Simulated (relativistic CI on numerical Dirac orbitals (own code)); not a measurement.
## Inner-shell lines of Cm⁷¹⁺

Method of calculation: Dirac-Coulomb-Breit CI, KLI orbitals optimised for each configuration, model QED (radiative potential, 1s self-energy scaled to tabulated hydrogen-like ionisation energies), unscaled Slater integrals (own radial code, finite nucleus).

CI space (outside the closed core 1s2 2s2 3s2 3p6): 2p6.3d7, 2p5.3d8, 2p5.3d7.4s. Levels of other configurations are missing.

The table holds the strongest lines. The upper levels have an inner-shell vacancy. Auger decay, open to those above the ionisation limit, is not computed, and radiative decays to configurations outside the model are missing too. Absolute energies can be off by a few tenths of a per cent, so close lines can change order. LS names give the leading component, which can be well under half, for lower levels too. Brackets number the levels in order of energy.

```
   λ (Å)                  Upper                Lower   A (s⁻¹)  gA (s⁻¹)
0.811405   2p5.3d8 4G°_9/2 [29]   2p6.3d7 4F_9/2 [5]  1.33e+15  1.33e+16
 0.81105   2p5.3d8 2G°_7/2 [35]  2p6.3d7 2F_7/2 [10]  2.36e+15  1.89e+16
0.810713  2p5.3d8 2H°_11/2 [31]  2p6.3d7 2H_11/2 [7]  1.68e+15  2.01e+16
0.810673   2p5.3d8 4F°_9/2 [23]   2p6.3d7 4F_9/2 [1]  4.04e+15  4.04e+16
0.810599   2p5.3d8 2F°_5/2 [43]  2p6.3d7 2D_3/2 [12]  2.27e+15  1.36e+16
0.810512   2p5.3d8 4F°_7/2 [30]   2p6.3d7 4F_7/2 [4]  1.99e+15  1.59e+16
0.810248   2p5.3d8 2D°_5/2 [26]   2p6.3d7 2D_5/2 [3]  4.05e+15  2.43e+16
0.809973   2p5.3d8 2G°_7/2 [45]  2p6.3d7 2H_9/2 [15]  4.34e+15  3.48e+16
 0.80996   2p5.3d8 2D°_5/2 [46]  2p6.3d7 2G_7/2 [16]  3.58e+15  2.15e+16
0.809929   2p5.3d8 2P°_3/2 [48]  2p6.3d7 2D_5/2 [18]  4.83e+15  1.93e+16
0.809725   2p5.3d8 2P°_3/2 [28]   2p6.3d7 2D_5/2 [3]  5.46e+15  2.18e+16
0.809686   2p5.3d8 2D°_3/2 [41]  2p6.3d7 2F_5/2 [11]  3.21e+15  1.28e+16
0.809498   2p5.3d8 2G°_9/2 [39]  2p6.3d7 2H_11/2 [7]  5.90e+15  5.90e+16
0.809452   2p5.3d8 4D°_3/2 [44]  2p6.3d7 4F_5/2 [13]  3.07e+15  1.23e+16
0.809408   2p5.3d8 4S°_3/2 [40]   2p6.3d7 4P_5/2 [8]  5.92e+15  2.37e+16
0.809042   2p5.3d8 2G°_7/2 [38]   2p6.3d7 4F_9/2 [5]  4.73e+15  3.78e+16
0.809027   2p5.3d8 2F°_7/2 [25]   2p6.3d7 4F_9/2 [1]  6.76e+15  5.41e+16
0.808804   2p5.3d8 2D°_5/2 [37]   2p6.3d7 4F_7/2 [4]  3.26e+15  1.96e+16
0.808795   2p5.3d8 2F°_5/2 [43]  2p6.3d7 2F_7/2 [10]  2.33e+15  1.40e+16
0.627208  2p5.3d8 2F°_7/2 [199]  2p6.3d7 2D_5/2 [18]  2.57e+15  2.06e+16
0.627105  2p5.3d8 2P°_3/2 [200]  2p6.3d7 2D_5/2 [18]  3.65e+15  1.46e+16
0.627089  2p5.3d8 4G°_7/2 [193]  2p6.3d7 2H_9/2 [15]  1.50e+15  1.20e+16
 0.62697  2p5.3d8 4D°_7/2 [188]   2p6.3d7 4P_5/2 [8]  2.46e+15  1.97e+16
0.626968  2p5.3d8 2P°_1/2 [192]  2p6.3d7 2D_3/2 [12]  5.92e+15  1.18e+16
0.626874  2p5.3d8 2G°_9/2 [189]  2p6.3d7 2H_11/2 [7]  4.14e+15  4.14e+16
0.626868  2p5.3d8 2F°_5/2 [191]  2p6.3d7 2F_7/2 [10]  3.51e+15  2.11e+16
 0.62662  2p5.3d8 4D°_7/2 [188]   2p6.3d7 4F_9/2 [5]  1.74e+15  1.40e+16
0.626524  2p5.3d8 2G°_9/2 [189]   2p6.3d7 4F_9/2 [5]  2.01e+15  2.01e+16
0.626506  2p5.3d8 2H°_9/2 [196]  2p6.3d7 2H_9/2 [15]  2.76e+15  2.76e+16
0.626377  2p5.3d8 4D°_7/2 [188]   2p6.3d7 4F_7/2 [4]  1.92e+15  1.54e+16
0.626309  2p5.3d8 2D°_5/2 [198]  2p6.3d7 2G_7/2 [16]  4.06e+15  2.44e+16
0.626192  2p5.3d8 2D°_3/2 [202]  2p6.3d7 2D_3/2 [19]  6.78e+15  2.71e+16
0.626004  2p5.3d8 2F°_7/2 [199]  2p6.3d7 2G_7/2 [16]  1.65e+15  1.32e+16
0.625876  2p5.3d8 2F°_7/2 [199]  2p6.3d7 2H_9/2 [15]  3.59e+15  2.87e+16
 0.62584  2p5.3d8 2D°_5/2 [198]  2p6.3d7 4F_5/2 [13]  2.30e+15  1.38e+16
```

Timing: the run behind this took 0.54 s (wall time) on one thread (processor not recorded).
